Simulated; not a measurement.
Results of a calculation; reference values are marked as such.
These are the eigenvalues of the occupied orbitals of an atom or ion with whole-number occupations (eV). Level of theory: Dirac Kohn-Sham, LDA (Slater exchange, Perdew-Wang correlation), spin-unpolarised, spherical densities, point nucleus (a radial shooting solver on a logarithmic mesh with Libxc functionals).

orbital  eigenvalue
1s1/2     -192845.3
2s1/2     -39212.52
2p1/2     -37970.67
2p3/2     -27075.39
3s1/2     -10508.96
3p1/2     -9961.913
3p3/2     -7326.809
3d3/2     -6563.725
3d5/2     -6116.573
4s1/2     -3012.789
4p1/2     -2756.874
4p3/2     -2006.039
4d3/2     -1635.651
4d5/2     -1515.301
4f5/2     -1029.065
4f7/2     -993.6498
5s1/2     -796.4224
5p1/2     -684.3213
5p3/2     -467.4529
5d3/2     -311.9221
5d5/2     -281.2099
6s1/2     -153.9265
6p1/2     -113.2236
5f5/2      -97.0359
5f7/2      -90.3984
6p3/2      -65.3543
6d3/2      -19.6079
6d5/2      -15.5138
7s1/2      -14.9481
7p1/2       -6.5563
7p3/2       -2.7525

Which element is it, and in what charge state? The configuration may be excited. Open shells, if any, are shared by 2j + 1.

Answer. Z = 112, copernicium, charge 0: Cn in [Rn] 5f12 6d10 7s2 7p2. The list shows which subshells hold electrons but not how many an open one holds; the 1s level, -7086.9 hartree, gives Z - s = 119.1 by -(Z - s)^2/2, which with screening and relativity narrows Z to a few neighbours, and the depths of the outer levels then fix element, charge and occupations together.

The run behind this needed 0.35 s (wall time) on one thread (processor not recorded).
